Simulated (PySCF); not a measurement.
C₃H₃, charge +1, singlet, at a GFN2-xTB geometry (a state made from the parent by changing its charge); REVPBE/cc-pVDZ (PySCF).

Input for PySCF:
```python
from pyscf import gto, scf, dft

mol = gto.M(
    atom='''
C     1.458544   -0.060430    0.176637
C     0.330577    0.061365   -0.215420
C    -1.073881    0.003498    0.009463
H    -1.445062   -0.768666   -0.684174
H    -1.411847   -0.290028    1.015138
H    -1.434533    1.032095   -0.155048
''',
    basis='cc-pvdz',
    charge=1,
    spin=0,
    verbose=4,
)

mf = dft.RKS(mol)
mf.xc = 'revpbe'
mf.kernel()
mf.analyze()
```

What the program printed (banner, timings and long lists left out):

```
PySCF version 2.14.0

[INPUT] verbose = 4
[INPUT] num. atoms = 6
[INPUT] num. electrons = 20
[INPUT] charge = 1
[INPUT] spin (= nelec alpha-beta = 2S) = 0
[INPUT] symmetry False subgroup None
[INPUT] Mole.unit = angstrom
[INPUT] Symbol           X                Y                Z      unit          X                Y                Z       unit  Magmom
[...]
nuclear repulsion = 54.0031729741023
number of shells = 24
number of NR pGTOs = 99
number of NR cGTOs = 57
basis = cc-pvdz
ecp = {}

******** <class 'pyscf.dft.rks.RKS'> ********
method = RKS
initial guess = minao
damping factor = 0
level_shift factor = 0
DIIS = <class 'pyscf.scf.diis.CDIIS'>
diis_start_cycle = 1
diis_space = 8
diis_damp = 0
SCF conv_tol = 1e-09
SCF conv_tol_grad = None
SCF max_cycles = 50
direct_scf = True
direct_scf_tol = 1e-13
XC library pyscf.dft.libxc version 7.1.2
    S. Lehtola, C. Steigemann, M. J. T. Oliveira, and M. A. L. Marques,  SoftwareX 7, 1–5 (2018)
XC functionals = revpbe
    Y. Zhang and W. Yang,  Phys. Rev. Lett. 80, 890 (1998)
    J. P. Perdew, K. Burke, and M. Ernzerhof,  Phys. Rev. Lett. 77, 3865 (1996)
    J. P. Perdew, K. Burke, and M. Ernzerhof,  Phys. Rev. Lett. 78, 1396 (1997)
radial grids:
    Treutler-Ahlrichs [JCP 102, 346 (1995); DOI:10.1063/1.469408] (M4) radial grids

becke partition: Becke, JCP 88, 2547 (1988); DOI:10.1063/1.454033
pruning grids: <function nwchem_prune>
grids dens level: 3
symmetrized grids: False
atomic radii adjust function: <function treutler_atomic_radii_adjust>
small_rho_cutoff = 0
Set gradient conv threshold to 3.16228e-05
Initial guess from minao.
tot grids = 71784
init E= -116.172512252284
[...]
cycle= 1 E= -115.442286845823  delta_E= 0.73  |g|= 0.324  |ddm|= 2.49
[...]
cycle= 2 E= -114.619385013517  delta_E= 0.823  |g|= 1.56  |ddm|= 1.62
[...]
cycle= 3 E= -115.411448062966  delta_E= -0.792  |g|= 0.297  |ddm|=  1.7
[...]
cycle= 4 E= -115.399336016336  delta_E= 0.0121  |g|= 0.477  |ddm|= 1.76
[...]
cycle= 5 E= -115.469910038585  delta_E= -0.0706  |g|= 0.187  |ddm|= 0.421
[...]
cycle= 6 E= -115.445460384395  delta_E= 0.0244  |g|= 0.304  |ddm|= 0.245
[...]
cycle= 7 E= -115.419376446534  delta_E= 0.0261  |g|= 0.245  |ddm|= 1.74
[...]
cycle= 8 E= -115.478845534477  delta_E= -0.0595  |g|= 0.114  |ddm|=  1.7
[...]
cycle= 9 E= -115.394960097911  delta_E= 0.0839  |g|= 0.434  |ddm|= 0.692

WARN: HOMO -0.547524838485757 == LUMO -0.547283163247057

cycle= 10 E= -115.432929400109  delta_E= -0.038  |g|= 0.33  |ddm|= 0.35
[...]
cycle= 11 E= -115.426148139064  delta_E= 0.00678  |g|= 0.349  |ddm|= 0.576

WARN: HOMO -0.550005273188156 == LUMO -0.549821345049801

cycle= 12 E= -115.438485688484  delta_E= -0.0123  |g|= 0.201  |ddm|= 1.39
[...]
cycle= 13 E= -115.45782915468  delta_E= -0.0193  |g|= 0.152  |ddm|= 1.64
[...]
cycle= 14 E= -115.44860677783  delta_E= 0.00922  |g|= 0.278  |ddm|= 1.27
[...]
cycle= 15 E= -115.416205018326  delta_E= 0.0324  |g|= 0.379  |ddm|= 0.234
[...]
cycle= 16 E= -115.401130260057  delta_E= 0.0151  |g|= 0.419  |ddm|= 0.156
[...]
cycle= 17 E= -115.401025166629  delta_E= 0.000105  |g|= 0.431  |ddm|= 0.108
[...]
cycle= 18 E= -115.389984558776  delta_E= 0.011  |g|= 0.454  |ddm|= 0.0795
[...]
cycle= 19 E= -115.369598054267  delta_E= 0.0204  |g|= 0.499  |ddm|= 0.0973
[...]
cycle= 20 E= -115.388570811942  delta_E= -0.019  |g|= 0.443  |ddm|= 0.0656
[...]
cycle= 21 E= -115.425599096141  delta_E= -0.037  |g|= 0.266  |ddm|= 1.57
[...]
cycle= 22 E= -115.423028062308  delta_E= 0.00257  |g|= 0.253  |ddm|= 1.31
[...]
cycle= 23 E= -115.429591014897  delta_E= -0.00656  |g|= 0.377  |ddm|= 1.62
[...]
cycle= 24 E= -115.461137958358  delta_E= -0.0315  |g|= 0.247  |ddm|= 0.218
[...]
cycle= 25 E= -115.479635441597  delta_E= -0.0185  |g|= 0.0853  |ddm|= 0.559
[...]
cycle= 26 E= -115.438755746701  delta_E= 0.0409  |g|= 0.184  |ddm|= 1.56
[...]
cycle= 27 E= -115.429382001059  delta_E= 0.00937  |g|= 0.345  |ddm|= 1.65
[...]
cycle= 28 E= -115.442696935818  delta_E= -0.0133  |g|= 0.274  |ddm|= 0.807
[...]
cycle= 29 E= -115.458812184724  delta_E= -0.0161  |g|= 0.126  |ddm|= 1.59
[...]
cycle= 30 E= -115.471089779849  delta_E= -0.0123  |g|= 0.165  |ddm|= 1.06

WARN: HOMO -0.546988866063172 == LUMO -0.546567367839378

cycle= 31 E= -115.478452168578  delta_E= -0.00736  |g|= 0.106  |ddm|= 0.387

WARN: HOMO -0.546796985777289 == LUMO -0.546235470330543

cycle= 32 E= -115.468946881469  delta_E= 0.00951  |g|= 0.17  |ddm|= 0.225
[...]
cycle= 33 E= -115.453628360941  delta_E= 0.0153  |g|= 0.256  |ddm|= 0.258
[...]
cycle= 34 E= -115.472921760636  delta_E= -0.0193  |g|= 0.154  |ddm|= 0.207

WARN: HOMO -0.547734282081759 == LUMO -0.546809545639264

cycle= 35 E= -115.428862841685  delta_E= 0.0441  |g|= 0.222  |ddm|= 1.61
[...]
cycle= 36 E= -115.478563895465  delta_E= -0.0497  |g|= 0.101  |ddm|= 1.54
[...]
cycle= 37 E= -115.474502925706  delta_E= 0.00406  |g|= 0.143  |ddm|= 0.127
[...]
cycle= 38 E= -115.441229269775  delta_E= 0.0333  |g|= 0.204  |ddm|=  1.5
[...]
cycle= 39 E= -115.463607115673  delta_E= -0.0224  |g|= 0.161  |ddm|= 0.876
[...]
cycle= 40 E= -115.477783935959  delta_E= -0.0142  |g|= 0.117  |ddm|= 0.829
[...]
cycle= 41 E= -115.469145053679  delta_E= 0.00864  |g|= 0.17  |ddm|= 0.319
[...]
cycle= 42 E= -115.480726435191  delta_E= -0.0116  |g|= 0.0641  |ddm|= 0.221

WARN: HOMO -0.547703541005351 == LUMO -0.546717725892901

cycle= 43 E= -115.471308707323  delta_E= 0.00942  |g|= 0.0961  |ddm|=  1.1

WARN: HOMO -0.546970512201043 == LUMO -0.546324481655206

cycle= 44 E= -115.424055041367  delta_E= 0.0473  |g|= 0.228  |ddm|= 1.58
[...]
cycle= 45 E= -115.478779161841  delta_E= -0.0547  |g|= 0.107  |ddm|= 1.67
[...]
cycle= 46 E= -115.469833960197  delta_E= 0.00895  |g|= 0.174  |ddm|= 0.144

WARN: HOMO -0.545241753043703 == LUMO -0.544874512485712

cycle= 47 E= -115.471423850137  delta_E= -0.00159  |g|= 0.155  |ddm|= 0.29

WARN: HOMO -0.545672437652042 == LUMO -0.544921710383698

cycle= 48 E= -115.472338182943  delta_E= -0.000914  |g|= 0.158  |ddm|= 0.255
[...]
cycle= 49 E= -115.47056471935  delta_E= 0.00177  |g|= 0.169  |ddm|= 0.207
[...]
cycle= 50 E= -115.471935850074  delta_E= -0.00137  |g|= 0.16  |ddm|= 0.0187
SCF not converged.
SCF energy = -115.471935850074
**** SCF Summaries ****
Total Energy =                        -115.471935850074203
Nuclear Repulsion Energy =              54.003172974102284
One-electron Energy =                 -255.062244929104963
Two-electron Energy =                   85.587136104928476
Two-electron Coulomb Energy =          102.501004161649234
DFT Exchange-Correlation Energy =      -16.913868056720755
HOMO-LUMO gap [eV] =                     0.035806604391418
**** MO energy ****
[...]
 ** Mulliken pop on meta-lowdin orthogonal AOs  **
 ** Mulliken pop  **
 ** Mulliken atomic charges  **
charge of    0C =      0.48654
charge of    1C =      0.06456
charge of    2C =     -0.24239
charge of    3H =      0.23184
charge of    4H =      0.24940
charge of    5H =      0.21004

WARN: System has nonzero charge 1; the dipole moment is origin-dependent.
Location of origin: [0. 0. 0.]

Dipole moment(X, Y, Z, Debye):  0.46372, -0.21839, -0.38131
```

Convergence was not reached.
